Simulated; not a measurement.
Ionisation ladder of francium, from Fr XLV to Fr LXVI. Each ion is in the ground configuration listed by NIST, and IE = E(next ion) - E(this ion). Method: Dirac Kohn-Sham, relativistic LDA (MacDonald-Vosko exchange, VWN5 correlation), spin-unpolarised, spherical densities, finite nucleus; open shells fill j = l - 1/2 first; Fermi nuclear charge, rms radius 5.6951 fm; computed with a radial shooting solver on a logarithmic mesh with Libxc functionals.

| species | configuration | E (hartree) | IE, Delta-SCF (eV) | -e(HOMO) (eV) | HOMO | <r> HOMO (bohr) | IE, NIST (eV) | kind | error (eV) |
|---|---|---|---|---|---|---|---|---|---|
| Fr XLV | [Kr] 4d7 | -22992.8475 | 2316.6 | 2283.3 | 4d5/2 | 0.343 | 2317 | theory | -0.4 |
| Fr XLVI | [Kr] 4d6 | -22907.7123 | 2383.8 | 2350.1 | 4d5/2 | 0.341 | 2384 | theory | -0.2 |
| Fr XLVII | [Kr] 4d5 | -22820.1086 | 2451.6 | 2417.6 | 4d5/2 | 0.339 | 2450 | theory | +1.6 |
| Fr XLVIII | [Kr] 4d4 | -22730.0157 | 2565.4 | 2530.5 | 4d3/2 | 0.330 | 2564 | theory | +1.4 |
| Fr XLIX | [Kr] 4d3 | -22635.7381 | 2635.6 | 2600.4 | 4d3/2 | 0.328 | 2631 | theory | +4.6 |
| Fr L | [Kr] 4d2 | -22538.8803 | 2706.4 | 2670.9 | 4d3/2 | 0.326 | 2706 | theory | +0.4 |
| Fr LI | [Kr] 4d1 | -22439.4221 | 2777.7 | 2742.0 | 4d3/2 | 0.324 | 2774 | theory | +3.7 |
| Fr LII | [Kr] | -22337.3433 | 3049.8 | 3015.4 | 4p3/2 | 0.336 | 3049 | theory | +0.8 |
| Fr LIII | [Ar] 3d10 4s2 4p5 | -22225.2654 | 3118.8 | 3084.3 | 4p3/2 | 0.334 | 3115 | theory | +3.8 |
| Fr LIV | [Ar] 3d10 4s2 4p4 | -22110.6501 | 3188.1 | 3153.5 | 4p3/2 | 0.333 | 3190 | theory | -1.9 |
| Fr LV | [Ar] 3d10 4s2 4p3 | -21993.4885 | 3257.6 | 3222.8 | 4p3/2 | 0.331 | 3257 | theory | +0.6 |
| Fr LVI | [Ar] 3d10 4s2 4p2 | -21873.7748 | 3564.5 | 3527.0 | 4p1/2 | 0.307 | 3556 | theory | +8.5 |
| Fr LVII | [Ar] 3d10 4s2 4p1 | -21742.7816 | 3639.5 | 3602.0 | 4p1/2 | 0.306 | 3635 | theory | +4.5 |
| Fr LVIII | [Ar] 3d10 4s2 | -21609.0333 | 3839.6 | 3803.2 | 4s1/2 | 0.310 | 3828 | theory | +11.6 |
| Fr LIX | [Ar] 3d10 4s1 | -21467.9306 | 3911.2 | 3875.8 | 4s1/2 | 0.309 | 3907 | semi-emp. | +4.2 |
| Fr LX | [Ar] 3d10 | -21324.1980 | 6359.5 | 6280.4 | 3d5/2 | 0.145 | 6365 | theory | -5.5 |
| Fr LXI | [Ar] 3d9 | -21090.4903 | 6518.8 | 6438.9 | 3d5/2 | 0.144 | 6516 | theory | +2.8 |
| Fr LXII | [Ar] 3d8 | -20850.9285 | 6679.6 | 6598.9 | 3d5/2 | 0.144 | 6678 | theory | +1.6 |
| Fr LXIII | [Ar] 3d7 | -20605.4591 | 6841.8 | 6760.4 | 3d5/2 | 0.143 | 6849 | theory | -7.2 |
| Fr LXIV | [Ar] 3d6 | -20354.0291 | 7005.4 | 6923.3 | 3d5/2 | 0.142 | 7013 | theory | -7.6 |
| Fr LXV | [Ar] 3d5 | -20096.5861 | 7170.4 | 7087.7 | 3d5/2 | 0.141 | 7172 | theory | -1.6 |
| Fr LXVI | [Ar] 3d4 | -19833.0789 | 7501.2 | 7415.2 | 3d3/2 | 0.136 | 7500 | theory | +1.2 |

Reference values: NIST Atomic Spectra Database (exp. = measured, semi-emp. = semi-empirical, theory = theoretical value adopted there). The ionisation energy per charge of the ion left behind rises most, in proportion, at Fr LX ([Ar] 3d10), from 66.291 to 105.99 eV. Spin polarisation and multiplet splitting are left out, so open shells lie too high by an amount that depends on their filling.

Beside tabulated values, note that spin-unpolarised runs miss the spin-polarisation part of the exchange energy of open shells.

Run times: 23 timed runs behind this took 0.07 to 0.11 s of wall time each (median 0.08 s), on one thread (processor not recorded).
